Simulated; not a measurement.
Consider the ligand exchange at the Si–C bond: `B/C=C\[SiH](N)F` + `OCF` → `N[SiH](F)OCF` + `BC=C`.

Computed with an electronic-structure code on PBE0-D4/def2-TZVP structures; ΔE is electronic, products minus reactants. CCSD(T)/CBS adds triple-zeta CCSD(T) − MP2 to the extrapolated MP2 energy (def2 sets, frozen cores). DFT in def2-TZVPP. One conformer a species, not always the lowest.

| level | ΔE (kJ/mol) |
| --- | --- |
| PBE0 | -108.1 |
| MP2/def2-QZVPP | -116.1 |

(1) What does CCSD(T)/CBS give? (Estimate.)

Largest T1 diagnostic among the species: 0.011.

Results:

(1) The calculation gave: -114.5 kJ/mol. The listed levels differ from it by 6.4, -1.6 kJ/mol.

From PBE to PBE0 (25 % exact exchange), in def2-TZVPP and without D4, ΔE moves by −6.3 kJ/mol. In def2-TZVPP, CCSD(T) changes the Hartree–Fock value by +21.6 kJ/mol (the triples alone add +3.3 kJ/mol) and MP2 changes it by +20.5 kJ/mol. The D4 term adds +4.2 kJ/mol with B3LYP and +2.4 kJ/mol with PBE0; it sums over pairs of atoms, weighted by their polarisabilities, and B3LYP, whose exchange is more repulsive, gets the larger term.

B3LYP here is the variant with VWN-RPA as its local correlation; programs differ in this.

CCSD(T)/CBS has its own doubt, a few kJ/mol and more with outer-core shells, so smaller differences from it don't rank the levels.

Wall times of runs on species here (6 to 13 atoms): PBE0-D4/def2-TZVPP single point (4 runs), 0.9 to 3.8 s each; CCSD(T)/def2-TZVPP single point (4 runs), 7.5 s to 15 min each. They ran on 2 to 4 threads of Arm Neoverse V1 or Arm Neoverse V2 (where recorded). Some hosts were shared, so the times are rough. The program was a development build.
